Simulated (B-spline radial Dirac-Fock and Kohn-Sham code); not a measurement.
# The free berkelium atom: differential elastic cross section for electrons at 59.9 keV

Level of theory: relativistic (Dirac) partial waves in the static field of the Dirac-Fock atom with Furness-McCarthy exchange, without polarisation or absorption potentials; a radial B-spline solver.

Input file task.json (cfg lists n, l and occupation; rrms is the nuclear radius in fm):

```json
{"items": [{
  "Z": 97,
  "q": 0,
  "cfg": [[1, 0, 2], [2, 0, 2], [2, 1, 6], [3, 0, 2], [3, 1, 6], [3, 2, 10], [4, 0, 2], [4, 1, 6], [4, 2, 10], [4, 3, 14], [5, 0, 2], [5, 1, 6], [5, 2, 10], [5, 3, 9], [6, 0, 2], [6, 1, 6], [7, 0, 2]],
  "A": 247,
  "rrms": 5.8153,
  "do": "elastic",
  "energies": [[59900.0, 0]],
  "theta": [0, 10, 20, 30, 40, 50, 60, 70, 80, 90, 100, 110, 120, 130, 140, 150, 160, 170, 180]
}]}
```

Run with: `python xray2_run.py task.json out`

```
θ (°)  dσ/dΩ (a₀²/sr)  Sherman function
    0            1010             0.000
   10           0.657             0.000
   20          0.0727            -0.004
   30          0.0181             0.012
   40         0.00665             0.062
   50         0.00317             0.112
   60         0.00183             0.108
   70         0.00123             0.025
   80        0.000918            -0.117
   90        0.000743            -0.275
  100        0.000641            -0.409
  110        0.000579            -0.494
  120        0.000541            -0.522
  130        0.000520            -0.499
  140        0.000508            -0.437
  150        0.000502            -0.346
  160        0.000500            -0.239
  170        0.000499            -0.122
  180        0.000498             0.000
```

The total elastic cross section is 1.46 a₀², the first transport cross section 0.0158 a₀² and the second, weighted with (3/2) sin²θ, 0.0311 a₀². The mean deflection is ⟨1 − cos θ⟩ = 0.0109, and 0.24 % of the collisions scatter beyond 90°.

Values without a named source are computed, but for edge energies of neutral atoms, which are taken from tables.
